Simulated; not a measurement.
Pb3+, configuration [Xe] 4f14 5d10 6s1.

All-electron calculation, scalar-relativistic Kohn-Sham, PBEsol, spin-polarised, spherical densities, finite nucleus; open shells are filled with parallel spins first (spin-orbit coupling, left out, can overturn this in heavy ions); Fermi nuclear charge, rms radius 5.5012 fm. Program: a radial shooting solver on a logarithmic mesh with Libxc functionals.

Energy parts (eV):
part                       energy
total                  -567862.42
kinetic                 641307.59
electron-nucleus      -1415274.72
Hartree                 216444.40
exchange-correlation    -10339.68

Orbitals (lengths in bohr, moments of r in powers of bohr):
| orbital | occ. | eigenvalue (eV) | <r^2> |
|---|---|---|---|
| 1s up | 1 | -88072.86 | 0.0003576 |
| 1s down | 1 | -88072.82 | 0.0003576 |
| 2s up | 1 | -15778.34 | 0.005425 |
| 2s down | 1 | -15778.32 | 0.005425 |
| 2p up | 3 | -13546.16 | 0.004619 |
| 2p down | 3 | -13546.15 | 0.004619 |
| 3s up | 1 | -3809.430 | 0.03489 |
| 3s down | 1 | -3809.412 | 0.03489 |
| 3p up | 3 | -3169.012 | 0.03613 |
| 3p down | 3 | -3168.995 | 0.03613 |
| 3d up | 5 | -2513.787 | 0.02993 |
| 3d down | 5 | -2513.772 | 0.02993 |
| 4s up | 1 | -884.3091 | 0.1667 |
| 4s down | 1 | -884.2817 | 0.1667 |
| 4p up | 3 | -674.3011 | 0.1910 |
| 4p down | 3 | -674.2696 | 0.1910 |
| 4d up | 5 | -430.7277 | 0.2144 |
| 4d down | 5 | -430.6912 | 0.2144 |
| 4f up | 7 | -161.7420 | 0.2467 |
| 4f down | 7 | -161.7021 | 0.2466 |
| 5s up | 1 | -172.7908 | 0.8161 |
| 5s down | 1 | -172.7274 | 0.8154 |
| 5p up | 3 | -114.5438 | 1.075 |
| 5p down | 3 | -114.4363 | 1.072 |
| 5d up | 5 | -49.6427 | 1.892 |
| 5d down | 5 | -49.2561 | 1.863 |
| 6s up | 1 | -38.0341 | 4.855 |
| 6s down | 0 | -36.9231 | 4.860 |
| 6p up | 0 | -26.4984 | 7.320 |
| 6p down | 0 | -25.4149 | 7.410 |

The highest occupied level is 6s up at -38.034 eV. The electron density at the nucleus is 2.951e+06 e/bohr^3 (large components only).

Time and hardware: the calculation behind this took 0.38 s of wall time on one thread (processor not recorded).
